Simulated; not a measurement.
Results of a calculation; reference values are marked as such.
All-electron atom: Lu2+ in [Xe] 4f14 6s1. Code: a radial shooting solver on a logarithmic mesh with Libxc functionals. Model: scalar-relativistic Kohn-Sham, r2SCAN, spin-polarised, spherical densities, finite nucleus; open shells are filled with parallel spins first (spin-orbit coupling, left out, can overturn this in heavy ions); meta-GGA in the generalised Kohn-Sham scheme; Fermi nuclear charge, rms radius 5.37 fm.

Normalised radial functions P(r) = r R(r), r in bohr:

```
   r/bohr * 5s up, o 6s up, + 6s down (the largest magnitude, 1.09, reaches the edge; | marks zero, & curves that meet)
 0.002377                             |& *
 0.003221                             |& *
 0.004365                             |&  *
 0.005916                             |&  *
 0.008018                             | & *
  0.01087                             |&  *
  0.01473                             |& *
  0.01996                             &*
  0.02705                           *&|
  0.03666                        *  & |
  0.04968                      *    & |
  0.06733                       *   & |
  0.09053                             &
   0.1227                             | &    *
   0.1663                             |  &      *
   0.2254                             |&*
   0.3054                   *     &   |
   0.4139               *        &    |
    0.561                            *&
   0.7603                             |      &          *
     1.03                             |      &                   *
    1.396                             &                    *
    1.893                   &         |         *
    2.565             &               |  *
    3.476               &             |*
    4.711                     &       *
    6.385                          +o *
    8.653                            +&
```

5s up: eigenvalue -80.057 eV, 4 radial nodes at r = 0.0231, 0.0921, 0.240, 0.566 bohr, <r> = 1.17 bohr, 90 % of the charge inside 1.69 bohr. 6s up: eigenvalue -18.125 eV, 5 radial nodes at r = 0.0231, 0.0920, 0.238, 0.552, 1.40 bohr, <r> = 3.07 bohr, 90 % of the charge inside 4.38 bohr. 6s down (empty): eigenvalue -15.966 eV, 5 radial nodes at r = 0.0231, 0.0920, 0.238, 0.552, 1.39 bohr, <r> = 3.15 bohr, 90 % of the charge inside 4.57 bohr.

Run time: the calculation behind this took 0.39 s on one thread (processor not recorded).
